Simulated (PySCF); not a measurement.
B3LYP has the VWN-RPA correlation part, as in Gaussian. 

These are B3LYP-D3(BJ)/def2-TZVP in PySCF 2.14.0 values and carry that method's errors.

```python
import json, numpy as np
from pyscf import gto, dft
from fastk import lowrank_exchange
atoms = """
C     -1.433717    -0.274877    -0.104624
C     -0.436973     0.588871    -0.262919
C      0.978205     0.292215     0.035400
O      1.876199     1.084715    -0.112135
O      1.188383    -0.964418     0.496255
H     -2.453319     0.000570    -0.340815
H     -1.258629    -1.276604     0.263763
H     -0.601168     1.593123    -0.630641
H      2.141020    -1.043592     0.655714
"""
def scf(charge, spin, dm0=None):
    mol = gto.M(atom=atoms, basis='def2-tzvp', ecp={}, charge=charge, spin=spin, verbose=4, max_memory=3780)
    mf = dft.KS(mol, xc='b3lyp').density_fit(auxbasis="def2-universal-jkfit")
    mf.disp = 'd3bj'
    mf.grids.level = 3
    mf.conv_tol = 1e-8
    mf.max_cycle = 60
    mf.kernel(dm0)
    if not mf.converged:
        mf = mf.newton().run(mf.mo_coeff, mf.mo_occ).undo_soscf()
    return mf
mf = scf(0, 0)
lowrank_exchange(mf)  # same exchange matrices as the stock routine, built faster for response steps
e, occ = np.ravel(mf.mo_energy), np.ravel(mf.mo_occ)
ev = 27.211386245988
occupied, empty = np.sort(e[occ > 0]) * ev, np.sort(e[occ == 0]) * ev
print("highest occupied levels (eV):", np.round(occupied[-6:], 3))
print("lowest empty levels (eV):", np.round(empty[:6], 3))
res = dict(converged=bool(mf.converged), energy=mf.e_tot, dispersion=float(mf.get_dispersion()) if mf.do_disp() else 0.0, nlc=bool(mf.do_nlc()), nao=mf.mol.nao, cycles=mf.cycles,
           occupied=occupied[-8:].tolist(), empty=empty[:8].tolist(), dipole=mf.dip_moment().tolist(), s2=float(mf.spin_square()[0]),
           mulliken=mf.mulliken_pop(verbose=3)[1].tolist(), meta_lowdin=mf.mulliken_meta(verbose=3)[1].tolist())
mf.grids = dft.gen_grid.Grids(mf.mol).set(level=1).build()  # coarser grid for the response steps
for singlet, n in ((True, 6), (False, 3)):
    td = mf.TDA(); td.singlet = singlet; td.nstates = n; td.conv_tol = 1e-4; td.kernel(); td.analyze(verbose=3)
    res["singlets" if singlet else "triplets"] = dict(e=(td.e * ev).tolist(), converged=np.ravel(td.converged).tolist(), f=td.oscillator_strength().tolist() if singlet else None)
dm = mf.make_rdm1()
res["vertical"] = []
for charge, spin in [(1, 1)]:
    ion = scf(charge, spin, np.array([dm / 2, dm / 2]) if dm.ndim == 2 else dm.sum(0))
    res["vertical"].append(dict(charge=charge, spin=spin, energy=ion.e_tot, converged=bool(ion.converged), s2=float(ion.spin_square()[0]), homo=float(np.ravel(ion.mo_energy)[np.ravel(ion.mo_occ) > 0].max() * ev)))
json.dump(res, open("result.json", "w"))
```

Output (fastk is a local helper that only speeds up exchange builds; the second block of atomic charges is the meta-Löwdin one):

```
nuclear repulsion = 162.916574480297
number of shells = 71
number of NR pGTOs = 262
number of NR cGTOs = 179
basis = def2-tzvp
ecp = {}

******** <class 'pyscf.df.df_jk.DFRKS'> ********
method = DFRKS
initial guess = minao
damping factor = 0
level_shift factor = 0
DIIS = <class 'pyscf.scf.diis.CDIIS'>
diis_start_cycle = 1
diis_space = 8
diis_damp = 0
SCF conv_tol = 1e-08
SCF conv_tol_grad = None
SCF max_cycles = 60
direct_scf = False
XC library pyscf.dft.libxc version 7.1.2
    S. Lehtola, C. Steigemann, M. J. T. Oliveira, and M. A. L. Marques,  SoftwareX 7, 1–5 (2018)
XC functionals = b3lyp
    P. J. Stephens, F. J. Devlin, C. F. Chabalowski, and M. J. Frisch,  J. Phys. Chem. 98, 11623 (1994)
radial grids:
    Treutler-Ahlrichs [JCP 102, 346 (1995); DOI:10.1063/1.469408] (M4) radial grids

becke partition: Becke, JCP 88, 2547 (1988); DOI:10.1063/1.454033
grids dens level: 3
symmetrized grids: False
small_rho_cutoff = 0
Initial guess from minao.
tot grids = 109752
******** <class 'pyscf.df.df.DF'> ********
auxbasis = def2-universal-jkfit
Calc dispersion correction with DFTD3.
Parameters: xc=b3lyp, version=d3bj, atm=False
init E= -267.916144886408
  HOMO = -0.332335606754942  LUMO = -0.130900371871444  gap/eV = 5.48133
cycle= 1 E= -267.111626833617  delta_E= 0.805  |g|=    1  |ddm|= 2.36
  HOMO = -0.123228719813927  LUMO = -0.0250922501760975  gap/eV = 2.67043
cycle= 2 E= -266.639245400542  delta_E= 0.472  |g|= 1.87  |ddm|= 2.73
  HOMO = -0.281722804568325  LUMO = -0.0544652525576517  gap/eV = 6.18399
cycle= 3 E= -267.26560737317  delta_E= -0.626  |g|= 0.368  |ddm|= 2.16
  HOMO = -0.288575180992074  LUMO = -0.0664683595795843  gap/eV = 6.04383
cycle= 4 E= -267.290222445333  delta_E= -0.0246  |g|= 0.099  |ddm|= 0.317
  HOMO = -0.294343866320695  LUMO = -0.0704472739234632  gap/eV = 6.09254
cycle= 5 E= -267.291591520166  delta_E= -0.00137  |g|= 0.0348  |ddm|= 0.0767
  HOMO = -0.29170100472733  LUMO = -0.0661298473131531  gap/eV = 6.13810
cycle= 6 E= -267.291865295328  delta_E= -0.000274  |g|= 0.00753  |ddm|= 0.027
  HOMO = -0.292285720574989  LUMO = -0.0659788643419255  gap/eV = 6.15812
cycle= 7 E= -267.291876182679  delta_E= -1.09e-05  |g|= 0.00349  |ddm|= 0.00675
  HOMO = -0.292360628339106  LUMO = -0.066112112422875  gap/eV = 6.15654
cycle= 8 E= -267.291879055124  delta_E= -2.87e-06  |g|= 0.000626  |ddm|= 0.00232
  HOMO = -0.292472459802435  LUMO = -0.0661166069290324  gap/eV = 6.15946
cycle= 9 E= -267.291879140768  delta_E= -8.56e-08  |g|= 0.000217  |ddm|= 0.000934
  HOMO = -0.292445239156585  LUMO = -0.0661049074481603  gap/eV = 6.15903
cycle= 10 E= -267.291879151405  delta_E= -1.06e-08  |g|= 2.8e-05  |ddm|= 0.000162
  HOMO = -0.292449925213152  LUMO = -0.0661064691214079  gap/eV = 6.15912
cycle= 11 E= -267.291879151569  delta_E= -1.64e-10  |g|= 8.56e-06  |ddm|= 4.44e-05
  HOMO = -0.292449273688927  LUMO = -0.0661056146908088  gap/eV = 6.15912
Extra cycle  E= -267.291879151556  delta_E= 1.3e-11  |g|= 1.22e-05  |ddm|= 1.55e-05
converged SCF energy = -267.291879151556
highest occupied levels (eV): [-12.557 -11.27  -10.751  -9.178  -8.277  -7.958]
lowest empty levels (eV): [-1.799  0.792  1.714  1.742  2.242  3.101]
Calc dispersion correction with DFTD3.
Parameters: xc=b3lyp, version=d3bj, atm=False
Dipole moment(X, Y, Z, Debye): -1.58191, -1.44064,  0.27524
 ** Mulliken atomic charges  **
charge of    0C =     -0.19421
charge of    1C =     -0.17063
charge of    2C =      0.32923
charge of    3O =     -0.31178
charge of    4O =     -0.38233
charge of    5H =      0.13017
charge of    6H =      0.14496
charge of    7H =      0.13427
charge of    8H =      0.32032
 ** Mulliken atomic charges  **
charge of    0C =     -0.19250
charge of    1C =     -0.15331
charge of    2C =      0.51836
charge of    3O =     -0.46101
charge of    4O =     -0.47476
charge of    5H =      0.13162
charge of    6H =      0.13934
charge of    7H =      0.13630
charge of    8H =      0.35595
tot grids = 35792

******** <class 'pyscf.tdscf.rks.TDA'> for <class 'pyscf.df.df_jk.DFRKS'> ********
nstates = 6 singlet
deg_eia_thresh = 1.000e-03
wfnsym = None
conv_tol = 0.0001
eigh lindep = 1e-12
eigh level_shift = 0
eigh max_cycle = 100

Excitation energies (eV)
[4.71231716 6.80438766 6.94288687 7.50916192 7.90072823 8.07752417]

** Singlet excitation energies and oscillator strengths **
Excited State   1:      4.71232 eV    263.11 nm  f=0.0000
Excited State   2:      6.80439 eV    182.21 nm  f=0.0270
Excited State   3:      6.94289 eV    178.58 nm  f=0.5304
Excited State   4:      7.50916 eV    165.11 nm  f=0.0004
Excited State   5:      7.90073 eV    156.93 nm  f=0.0982
Excited State   6:      8.07752 eV    153.49 nm  f=0.0007

******** <class 'pyscf.tdscf.rks.TDA'> for <class 'pyscf.df.df_jk.DFRKS'> ********
nstates = 3 triplet
deg_eia_thresh = 1.000e-03
wfnsym = None
conv_tol = 0.0001
eigh lindep = 1e-12
eigh level_shift = 0
eigh max_cycle = 100

Excitation energies (eV)
[3.94380663 4.29085836 5.39375014]

** Triplet excitation energies and oscillator strengths **
Excited State   1:      3.94381 eV    314.38 nm  f=0.0000
Excited State   2:      4.29086 eV    288.95 nm  f=0.0000
Excited State   3:      5.39375 eV    229.87 nm  f=0.0000

nuclear repulsion = 162.916574480297
number of shells = 71
number of NR pGTOs = 262
number of NR cGTOs = 179
basis = def2-tzvp
ecp = {}

******** <class 'pyscf.df.df_jk.DFUKS'> ********
method = DFUKS
initial guess = minao
damping factor = 0
level_shift factor = 0
DIIS = <class 'pyscf.scf.diis.CDIIS'>
diis_start_cycle = 1
diis_space = 8
diis_damp = 0
SCF conv_tol = 1e-08
SCF conv_tol_grad = None
SCF max_cycles = 60
direct_scf = False
number electrons alpha = 19  beta = 18
XC library pyscf.dft.libxc version 7.1.2
    S. Lehtola, C. Steigemann, M. J. T. Oliveira, and M. A. L. Marques,  SoftwareX 7, 1–5 (2018)
XC functionals = b3lyp
    P. J. Stephens, F. J. Devlin, C. F. Chabalowski, and M. J. Frisch,  J. Phys. Chem. 98, 11623 (1994)
radial grids:
    Treutler-Ahlrichs [JCP 102, 346 (1995); DOI:10.1063/1.469408] (M4) radial grids

becke partition: Becke, JCP 88, 2547 (1988); DOI:10.1063/1.454033
grids dens level: 3
symmetrized grids: False
small_rho_cutoff = 0
tot grids = 109752
******** <class 'pyscf.df.df.DF'> ********
auxbasis = def2-universal-jkfit
Calc dispersion correction with DFTD3.
Parameters: xc=b3lyp, version=d3bj, atm=False
init E= -267.291879151556
  alpha nocc = 19  HOMO = -0.292449210171542  LUMO = -0.0661062863495587
  beta  nocc = 18  HOMO = -0.304172062201731  LUMO = -0.292449210171541

WARN: HOMO -0.292449210171542 >= LUMO -0.292449210171541

cycle= 1 E= -266.800659663579  delta_E= 0.491  |g|= 0.45  |ddm|= 0.588
  alpha nocc = 19  HOMO = -0.543616256037797  LUMO = -0.376866689081542
  beta  nocc = 18  HOMO = -0.578473636849914  LUMO = -0.541118029683176
  HOMO = -0.543616256038  LUMO = -0.541118029683  gap/eV = 0.06798
cycle= 2 E= -266.274448521302  delta_E= 0.526  |g|= 1.21  |ddm|= 1.04
  alpha nocc = 19  HOMO = -0.583898694261475  LUMO = -0.337481229862629
  beta  nocc = 18  HOMO = -0.555265724120389  LUMO = -0.532731857772905
  HOMO = -0.55526572412  LUMO = -0.532731857773  gap/eV = 0.61318
cycle= 3 E= -266.883150249559  delta_E= -0.609  |g|= 0.198  |ddm|= 0.812
  alpha nocc = 19  HOMO = -0.527707513138093  LUMO = -0.305932720367004
  beta  nocc = 18  HOMO = -0.510073119676024  LUMO = -0.500088260345306
  HOMO = -0.510073119676  LUMO = -0.500088260345  gap/eV = 0.27170
cycle= 4 E= -266.901707109001  delta_E= -0.0186  |g|= 0.0469  |ddm|= 0.135
  alpha nocc = 19  HOMO = -0.52723345020781  LUMO = -0.308314462857979
  beta  nocc = 18  HOMO = -0.522453021724349  LUMO = -0.487570017376083
  HOMO = -0.522453021724  LUMO = -0.487570017376  gap/eV = 0.94921
cycle= 5 E= -266.902143193033  delta_E= -0.000436  |g|= 0.0408  |ddm|= 0.0539
  alpha nocc = 19  HOMO = -0.529007639352841  LUMO = -0.309828750568634
  beta  nocc = 18  HOMO = -0.525773558822756  LUMO = -0.485309855517755
  HOMO = -0.525773558823  LUMO = -0.485309855518  gap/eV = 1.10107
cycle= 6 E= -266.902945267486  delta_E= -0.000802  |g|= 0.00807  |ddm|= 0.0271
  alpha nocc = 19  HOMO = -0.528786768945459  LUMO = -0.310693302084115
  beta  nocc = 18  HOMO = -0.526399964955839  LUMO = -0.484992999847577
  HOMO = -0.526399964956  LUMO = -0.484992999848  gap/eV = 1.12674
cycle= 7 E= -266.902986418409  delta_E= -4.12e-05  |g|= 0.00367  |ddm|= 0.00751
  alpha nocc = 19  HOMO = -0.52862502566154  LUMO = -0.310370928006851
  beta  nocc = 18  HOMO = -0.526367619754033  LUMO = -0.484801345105524
  HOMO = -0.526367619754  LUMO = -0.484801345106  gap/eV = 1.13108
cycle= 8 E= -266.902991719999  delta_E= -5.3e-06  |g|= 0.00157  |ddm|= 0.00235
  alpha nocc = 19  HOMO = -0.528543863511153  LUMO = -0.310497827875565
  beta  nocc = 18  HOMO = -0.526388693271056  LUMO = -0.484875368366907
  HOMO = -0.526388693271  LUMO = -0.484875368367  gap/eV = 1.12964
cycle= 9 E= -266.902993215838  delta_E= -1.5e-06  |g|= 0.000725  |ddm|= 0.00153
  alpha nocc = 19  HOMO = -0.528466307947358  LUMO = -0.310503058944509
  beta  nocc = 18  HOMO = -0.526349891096356  LUMO = -0.484886091782769
  HOMO = -0.526349891096  LUMO = -0.484886091783  gap/eV = 1.12829
cycle= 10 E= -266.902993497752  delta_E= -2.82e-07  |g|= 0.000382  |ddm|= 0.00076
  alpha nocc = 19  HOMO = -0.528479958752254  LUMO = -0.31047666278419
  beta  nocc = 18  HOMO = -0.526368388475017  LUMO = -0.484862078401324
  HOMO = -0.526368388475  LUMO = -0.484862078401  gap/eV = 1.12944
cycle= 11 E= -266.902993623745  delta_E= -1.26e-07  |g|= 0.000104  |ddm|= 0.000491
  alpha nocc = 19  HOMO = -0.528491249043558  LUMO = -0.310481006833662
  beta  nocc = 18  HOMO = -0.52638023006671  LUMO = -0.4848634398999
  HOMO = -0.526380230067  LUMO = -0.4848634399  gap/eV = 1.12973
cycle= 12 E= -266.902993714849  delta_E= -9.11e-08  |g|= 8.95e-05  |ddm|= 0.00061
  alpha nocc = 19  HOMO = -0.528487677162261  LUMO = -0.310477936023052
  beta  nocc = 18  HOMO = -0.526376044690114  LUMO = -0.484866876220558
  HOMO = -0.52637604469  LUMO = -0.484866876221  gap/eV = 1.12952
cycle= 13 E= -266.902993788239  delta_E= -7.34e-08  |g|= 9.45e-05  |ddm|= 0.000451
  alpha nocc = 19  HOMO = -0.528482026095336  LUMO = -0.310479240246703
  beta  nocc = 18  HOMO = -0.526373482050314  LUMO = -0.484865957054524
  HOMO = -0.52637348205  LUMO = -0.484865957055  gap/eV = 1.12948
cycle= 14 E= -266.902993620343  delta_E= 1.68e-07  |g|= 7.04e-05  |ddm|= 0.00121
  alpha nocc = 19  HOMO = -0.528482191551923  LUMO = -0.310477051048082
  beta  nocc = 18  HOMO = -0.526372003961036  LUMO = -0.48486663846338
  HOMO = -0.526372003961  LUMO = -0.484866638463  gap/eV = 1.12942
cycle= 15 E= -266.902993531944  delta_E= 8.84e-08  |g|= 4.74e-05  |ddm|= 0.00132
  alpha nocc = 19  HOMO = -0.528485221072305  LUMO = -0.310477967619946
  beta  nocc = 18  HOMO = -0.526374262850258  LUMO = -0.484867192890132
  HOMO = -0.52637426285  LUMO = -0.48486719289  gap/eV = 1.12946
cycle= 16 E= -266.902993525444  delta_E= 6.5e-09  |g|= 4.85e-05  |ddm|= 0.000253
  alpha nocc = 19  HOMO = -0.528484252517746  LUMO = -0.310473971522349
  beta  nocc = 18  HOMO = -0.526372972931807  LUMO = -0.484868311410121
  HOMO = -0.526372972932  LUMO = -0.48486831141  gap/eV = 1.12940
Extra cycle  E= -266.902993526919  delta_E= -1.47e-09  |g|= 8.82e-05  |ddm|= 0.000128
converged SCF energy = -266.902993526919  <S^2> = 0.75598854  2S+1 = 2.0059796
```

Cost: roughly 80 core-seconds.
